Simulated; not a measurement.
A set of 12 reactions (ligand exchange), with CCSD(T)/CBS values in kJ/mol:

```
                                                                          reaction      ΔE
                                 `FB[SiH2]Cl` + `[AsH3]` → `FB[AsH2]` + `[SiH3]Cl`   -43.0
                                          `C[SiH](F)BS` + H–F → `FBS` + `C[SiH2]F`  -139.1
                                `C[N](C)[InH][SH]` + H₂S → `[SH][InH][SH]` + `CNC`   -77.8
               `C=[N][InH2]` + `[SiH3]N[SiH3]` → `[SiH3][N]([SiH3])[InH2]` + `C=N`   -53.8
                         `[CH3][AlH][SiH2]Cl` + HCl → `Cl[SiH2]Cl` + `[CH3][AlH2]`   -91.7
                                              `COB(N)OC` + NH₃ → `COB(N)N` + CH₃OH    39.8
                          `[OH][AlH]/[CH]=C/F` + `OCF` → `[OH][AlH][O]CF` + `C=CF`  -118.8
                                  `O[SiH2][SiH2]P` + HCl → `O[SiH2][SiH2]Cl` + PH₃   -67.4
                           `OCC[AsH2]` + `S[S][GeH3]` → `[GeH3][S]S[AsH2]` + `CCO`   -56.2
                            `[Cl][Zn][Cl]` + `O[SiH3]` → `[SiH3][O][Zn][Cl]` + HCl    71.6
`[NH2][Al]([F])[O][SiH3]` + `S[SiH2]Cl` → `[SiH3]S[SiH2]Cl` + `[NH2][Al]([OH])[F]`    48.6
                                    `C[B](C)[ZnH]` + `NCF` → `FC[NH][ZnH]` + `CBC`   -55.4
```

Calculated with an electronic-structure code (gas phase, PBE0-D4/def2-TZVP geometries, no zero-point term in ΔE). CBS: MP2 limit from def2 TZ/QZ plus the TZ coupled-cluster correction, frozen cores. This one scheme is used for every species. Functionals use def2-TZVPP. Elements past krypton have def2 core potentials. For As, Ge, In outer-core shells are correlated without core-valence functions, which leaves a few kJ/mol of doubt a bond. Scalar relativity is left out up to krypton. Each species was taken in one conformer, which may not be the lowest.

Question: Give the mean, mean absolute and largest difference (level minus CCSD(T)/CBS, kJ/mol) for: PBE-D4, PBE0-D4, ωB97X-V, PBE, r2SCAN, PBE0, HF/def2-TZVPP, MP2/def2-TZVPP, SCS-MP2/def2-TZVPP, CCSD/def2-TZVPP, CCSD(T)/def2-TZVPP, HF/def2-QZVPP, HF/CBS(def2), MP2/CBS(def2). (An estimate is asked.)

Answer: The calculation gave: 
| level | mean | mean absolute | largest |
| --- | --- | --- | --- |
| PBE-D4 | 3.1 | 8.9 | 14.8 |
| PBE0-D4 | 2.1 | 7.5 | -13.5 |
| ωB97X-V | -0.1 | 3.6 | 9.9 |
| PBE | 2.6 | 8.6 | 15.2 |
| r2SCAN | -1.0 | 4.0 | -12.2 |
| PBE0 | 1.6 | 7.5 | -17.9 |
| HF/def2-TZVPP | -4.3 | 15.6 | -38.3 |
| MP2/def2-TZVPP | -2.7 | 3.5 | -8.7 |
| SCS-MP2/def2-TZVPP | -2.8 | 5.5 | -13.3 |
| CCSD/def2-TZVPP | 0.2 | 4.0 | 9.7 |
| CCSD(T)/def2-TZVPP | 0.6 | 2.7 | -7.2 |
| HF/def2-QZVPP | -4.7 | 16.0 | -39.1 |
| HF/CBS(def2) | -4.7 | 16.1 | -39.2 |
| MP2/CBS(def2) | -3.3 | 3.4 | -11.8 |

The largest T1 diagnostic in the set is 0.015, for `C=[N][InH2]` (customary mark 0.02).

CCSD(T)/CBS is a level of theory with its own doubt, and the functionals carry their triple-zeta basis error, so these figures describe this set and don't rank the functionals.

Wall times of runs on species here (2 to 14 atoms): PBE-D4/def2-TZVPP single point (46 runs), 0.2 to 10 s each on 2 to 8 threads, plus one NVIDIA H100 GPU for one of the runs; PBE0-D4/def2-TZVPP single point (46 runs), 0.15 to 11 s each on 2 to 8 threads, plus one NVIDIA H100 GPU for one of the runs; PBE0-D4/def2-TZVP relaxation (46 runs), 0.6 s to 7.7 min each on 2 to 8 threads, plus one NVIDIA H100 GPU for one of the runs; MP2/def2-QZVPP single point (29 runs), 4.3 to 59 s each on 2 to 8 threads, plus one NVIDIA H100 GPU for one of the runs; CCSD(T)/def2-TZVPP single point (42 runs), 0.25 s to 9.3 min each on 2 to 8 threads, plus one NVIDIA H100 GPU for 4 of the runs; PBE0-D4/def2-TZVP vibrational analysis (42 runs), 1.2 s to 5.8 min each on 2 to 8 threads. They ran on various AMD EPYC, Arm Neoverse and Intel Xeon processors (where recorded). Some hosts and some GPUs were shared with other jobs. The program was a development build.
